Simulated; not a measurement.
Cost against result

Saddle point of CH$_{6}$AlClO, singlet (CH₄AlCl ([CH3][AlH][Cl]) + H₂O → CH₄AlClO ([CH3][Al]([OH])[Cl]) + H₂; bonds formed: H2–H5; dative contacts that become bonds: Al1–O6; bonds broken: Al1–H2, H5–O6), PBE0-D4/def2-TZVP structure:

```xyz
10
angstrom
Al -0.2286 -0.0386 0.4153
H 0.3882 -1.6552 0.7601
C -0.7139 0.2787 -1.4265
Cl -1.4706 0.5661 2.0164
H 1.1887 -0.9753 0.9764
O 1.5434 0.1953 0.9028
H 0.0448 -0.1040 -2.1140
H -0.8296 1.3500 -1.6170
H -1.6656 -0.1988 -1.6748
H 1.7435 0.5817 1.7614
```

Barriers are electronic and count from the start structure reached by relaxing down the imaginary mode.

Program: an electronic-structure code. Basis: as named in each row. Cores are frozen in the correlated methods. B3LYP uses VWN-RPA correlation. Extrapolation: Hartree–Fock as exp(−7.88 √X), correlation as X^−2.97.

Times are rough, for one single point on 4 threads of a shared host (Intel Xeon).

The estimate by CCSD(T) at an estimated basis limit (MP2 extrapolated from triple and quadruple zeta, plus CCSD(T) − MP2 in triple zeta) is 74.7 kJ/mol.

| method | basis | time (s) | barrier (kJ/mol) | method less estimate |
| --- | --- | --- | --- | --- |
| HF | STO-3G | under 1 | 211.0 | 136.4 |
| PBE-D4 | STO-3G | under 1 | 91.1 | 16.4 |
| SPW92 | def2-SVP | 1 | 38.8 | -35.9 |
| PBE-D4 | def2-SVP | 2 | 51.8 | -22.9 |
| B3LYP-D4 | 6-31G | 2 | 101.7 | 27.0 |
| PBE0-D4 | def2-SVP | 2 | 67.8 | -6.9 |
| SPW92 | def2-TZVPP | 3 | 37.3 | -37.4 |
| PBE-D4 | def2-TZVPP | 4 | 49.6 | -25.1 |
| BLYP-D4 | def2-TZVPP | 5 | 55.8 | -18.9 |
| BHLYP-D4 | def2-TZVPP | 6 | 82.2 | 7.5 |
| CCSD(T) | def2-SVP | 6 | 84.5 | 9.8 |
| B3LYP-D4 | def2-TZVPP | 6 | 65.9 | -8.8 |
| CAM-B3LYP-D4 | def2-TZVPP | 7 | 69.3 | -5.3 |
| wB97M-V | def2-SVP | 8 | 75.6 | 0.9 |
| r2SCAN-D4 | def2-TZVPP | 8 | 54.3 | -20.4 |
| PBE0-D4 | def2-TZVPP | 8 | 63.3 | -11.4 |
| r2SCAN0-D4 | def2-TZVPP | 8 | 65.7 | -8.9 |
| RPA on PBE | def2-TZVPP | 10 | 73.7 | -1.0 |
| B2PLYP | def2-TZVPP | 11 | 68.9 | -5.8 |
| PBE-QIDH | def2-TZVPP | 12 | 71.6 | -3.0 |
| wB97X-V | def2-TZVPP | 13 | 73.0 | -1.7 |
| wB97M-V | def2-TZVPP | 13 | 73.1 | -1.6 |
| B97M-V | def2-TZVPP | 14 | 70.6 | -4.1 |
| MP2 | def2-QZVPP | 37 | 68.8 | -5.9 |
| CCSD(T) | def2-TZVPP | 100 | 75.3 | 0.6 |

All methods are single points on the PBE0-D4 structures.

The T1 diagnostic stays at or below 0.011.

The step is the kind of ligand exchange by which a precursor binds to a hydroxyl group, or is hydrolysed, in atomic layer deposition of oxides.

Labels in which every atom is bracketed show which atoms are joined, not bond orders.
